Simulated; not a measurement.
Reactions of CH$_{3}$FSeZn (`[F][Zn][CH2][SeH]`).

Isolated molecules relaxed with PBE0-D4/def2-TZVP; ΔE leaves out vibrations. CCSD(T)/CBS adds triple-zeta CCSD(T) − MP2 to the extrapolated MP2 energy (def2 sets, frozen cores). This one scheme is used for every species. For Se outer-core shells are correlated without core-valence functions, which leaves a few kJ/mol of doubt a bond. Scalar relativity is left out up to krypton. Each species was taken in one conformer, which may not be the lowest.

```csv
reaction,CCSD(T)/CBS(def2) (eV)
`[F][Zn][CH2][SeH]` + `C#CC[SiH3]` → `[F][Zn][CH2][SiH3]` + `C#CC[SeH]`,-0.09
`[F][Zn][CH2][SeH]` + `CC(C)C` → `C[CH](C)[Zn][F]` + `CC[SeH]`,?
`[F][Zn][CH2][SeH]` + `C1C[SiH2]1` → `[SeH]C1C[SiH2]1` + `[CH3][Zn][F]`,-0.15
`[F][Zn][CH2][SeH]` + `CC(C)(O)F` → `CC(O)(F)[SeH]` + `C[CH2][Zn][F]`,0.33
`[F][Zn][CH2][SeH]` + `OB(O)OC[SiH3]` → `OB(O)[O][Zn][F]` + `[SiH3]CC[SeH]`,?
`[F][Zn][CH2][SeH]` + NH₃ → `NC[SeH]` + `[F][ZnH]`,?
`[F][Zn][CH2][SeH]` + `NC([SiH3])S` → `NC([SiH3])[SeH]` + `[F][Zn][CH2]S`,0.16
`[F][Zn][CH2][SeH]` + H₂S → `[F][Zn][CH2]S` + H₂Se,0.14
`[F][Zn][CH2][SeH]` + H₂O → `[F][ZnH]` + `OC[SeH]`,0.79
`[F][Zn][CH2][SeH]` + `CSC(C)S` → `C[CH](S)[Zn][F]` + `CSC[SeH]`,0.16
```

Task: Fill in the missing values. (Estimate.)

Result: The calculation gave: `[F][Zn][CH2][SeH]` + `CC(C)C` → `C[CH](C)[Zn][F]` + `CC[SeH]`: +0.24 eV; `[F][Zn][CH2][SeH]` + `OB(O)OC[SiH3]` → `OB(O)[O][Zn][F]` + `[SiH3]CC[SeH]`: -1.25 eV; `[F][Zn][CH2][SeH]` + NH₃ → `NC[SeH]` + `[F][ZnH]`: +0.70 eV.

Largest T1 diagnostic: 0.018, for `[F][ZnH]`.

Wall times of runs on species here (3 to 14 atoms): PBE0-D4/def2-TZVP relaxation (29 runs), 0.6 to 66 s each on 2 to 8 threads, plus one NVIDIA H100 GPU for 2 of the runs; PBE0-D4/def2-TZVP vibrational analysis (19 runs), 0.8 s to 2.6 min each on 2 to 8 threads. They ran on various AMD EPYC, Arm Neoverse and Intel Xeon processors (where recorded). Some hosts and some GPUs were shared, so the times are rough. The program was a development build.
